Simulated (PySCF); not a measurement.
## Removing the step error of a finite difference

System: H₅GeNO₂ (SMILES [NH2][GeH]([OH])[OH]), singlet, geometry from GFN2-xTB, atoms displaced at random by about 0.03 Å a coordinate. Level: HF/STO-3G, gradient run with PySCF. Sums are taken with unrounded values, so a last digit can differ.

Central differences of the energy along y of atom 8 gave a gradient component of 0.019231 Eh/bohr at step 0.05 and 0.019461 Eh/bohr at step 0.2 (atomic units).

Task: Extrapolate to zero step.

Result: The leading error of a symmetric difference goes as h², so A(h) = A0 + c h². Then c = (0.019461 - (0.019231))/(0.2² - 0.05²) = 0.00614 (atomic units) and A0 = 0.019231 - c × 0.05² = 0.019216 Eh/bohr. The analytic value from the same program and level is 0.019217 Eh/bohr: the smaller step missed it by 0.000014, the extrapolation by -0.000001.
